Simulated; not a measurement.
The tennessine ion Ts7+, configuration [Hg] 5f14 6p5 6d10 7s1 (not the ground configuration). Calculated with a radial shooting solver on a logarithmic mesh with Libxc functionals: non-relativistic Kohn-Sham, PBE, spin-polarised, spherical densities, point nucleus; open shells are filled with parallel spins first (spin-orbit coupling, left out, can overturn this in heavy ions); relativity is left out, which matters for an element this heavy.

Radial electron density D(r) = 4 pi r^2 rho(r):

r (bohr),D(r) (e/bohr),spin D(r)
0.001969,35.81,0.00240
0.002668,55.88,0.00377
0.003616,82.34,0.00566
0.00494,113.3,0.00813
0.006695,139.8,0.0112
0.009073,153.1,0.0159
0.0123,149.9,0.0251
0.01667,144.8,0.0435
0.02259,164.1,0.0684
0.03061,207.6,0.0742
0.04149,227.5,0.0315
0.05622,207.1,0.00623
0.0762,214.8,0.109
0.1033,232.8,0.123
0.14,187.0,-0.00704
0.1897,184.6,0.244
0.2571,160.5,0.104
0.3484,82.37,0.206
0.4722,89.35,0.466
0.6451,59.32,0.0533
0.8742,30.12,1.36
1.185,21.39,1.19
1.606,8.328,0.825
2.176,1.799,0.734
2.949,0.2452,0.198
3.997,0.01169,0.0113

D(r) has 5 maxima, at r = 0.00983, 0.0399, 0.0976, 0.210, 0.484 bohr, and minima at 0.0160, 0.0629, 0.162, 0.377 bohr, inside which lie 1.87, 11.35, 31.94, 61.98 electrons.

Time and hardware: the calculation behind this took 0.21 s of wall time on one thread (processor not recorded).
